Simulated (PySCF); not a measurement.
Choosing a molecule for a target property.

All species are isolated and taken at one optimised geometry, non-relativistic unless stated; the electronic structure was computed with PySCF and density fitting.

Dipoles, sizes and rotational constants follow the conformer. The torsions of the flexible species, by atom-mapped SMILES:
- `[CH3:1][CH2:2][CH2:3][O:4][C@H:5]1[CH2:6][O:7][SiH2:8]1`: C1–C2–C3–O4 65°, C2–C3–O4–C5 74°, C3–O4–C5–C6 168°
- `[CH2:1]=[CH:2]/[C:3]([CH3:4])=[N:5]\[C@H:6]([SiH3:7])[CH2:8][F:9]`: C1–C2–C3–C4 -9°, C3–N5–C6–Si7 -86°, N5–C6–C8–F9 166°
- `[CH3:1]/[C:2](=[P:3]\[CH2:4][CH2:5][C:6]#[N:7])[CH:8]([CH3:9])[CH3:10]`: C2–P3–C4–C5 180°, P3–C4–C5–C6 -179°, C1–C2–C8–C9 61°
- `[CH3:1][CH2:2][C@@H:3]1[CH2:4][C@H:5]1[F:6]`: C1–C2–C3–C4 -83°
- `[CH2:1]=[CH:2][CH2:3][CH2:4][CH2:5][F:6]`: C1–C2–C3–C4 122°, C2–C3–C4–C5 178°, C3–C4–C5–F6 -66°
- `[CH3:1][C:2]1=[C:3]([F:4])[C:5]/1=[CH:6]\[CH:7]1[CH2:8][CH2:9][CH2:10]1`: C5–C6–C7–C8 -126°

(1) Wanted: HOMO–LUMO gap between 5.5 eV and 5.8 eV (PBE0/pcSseg-1) and smallest rotational constant below 0.8 GHz (GFN2-xTB), at GFN2-xTB geometries. Which candidate meets both?
A. `F[C@@H]1C[C@H]1CC`
B. `Cc1ncsc1`
C. `CCCO[C@H]1CO[SiH2]1`
D. `C(CCC=C)F`
E. `C/C(=P\CCC#N)C(C)C`
F. `CC1=C(F)C/1=C\C1CCC1`
G. `[SiH3][C@H](CF)/N=C(\C=C)C`

(2) Wanted: HOMO energy between -7.7 eV and -7 eV (PBE0/pcSseg-1) and dipole moment below 2 D (PBE0/pcSseg-1), at GFN2-xTB geometries. Which candidate meets both?
A. `C=CCCCF`
B. `C/C(=P\CCC#N)C(C)C`
C. `CCCO[C@H]1CO[SiH2]1`
D. `C(=C)/C(=N\[C@H]([SiH3])CF)C`
E. `C([C@H]1[C@@H](C1)F)C`

Results:

(1) G. Computed values:
| species | HOMO–LUMO gap | smallest rotational constant |
| --- | --- | --- |
| C/C(=P\CCC#N)C(C)C | 5.43 eV | 0.404 GHz |
| [SiH3][C@H](CF)/N=C(\C=C)C | 5.65 eV | 0.635 GHz |
| CC1=C(F)C/1=C\C1CCC1 | 5.93 eV | 0.527 GHz |
| Cc1ncsc1 | 6.38 eV | 1.914 GHz |
| CCCO[C@H]1CO[SiH2]1 | 6.61 eV | 0.892 GHz |
| C(CCC=C)F | 7.94 eV | 1.360 GHz |
| F[C@@H]1C[C@H]1CC | 9.44 eV | 1.708 GHz |

(2) A. Computed values:
```
                     species  HOMO energy  dipole moment
       C([C@H]1[C@@H](C1)F)C     -7.84 eV         1.85 D
                     C=CCCCF     -7.49 eV         1.61 D
C(=C)/C(=N\[C@H]([SiH3])CF)C     -7.15 eV         2.81 D
          C/C(=P\CCC#N)C(C)C     -6.96 eV         4.39 D
         CCCO[C@H]1CO[SiH2]1     -6.81 eV         2.42 D
```

Cost: 7 timed runs behind this (PBE0/pcSseg-1 NMR shielding; inputs of 11 to 24 atoms) took 14 s to 3.7 min of wall time each (median 47 s), on one thread of Arm Neoverse N1 (where recorded). Some hosts were shared, so the times are rough.
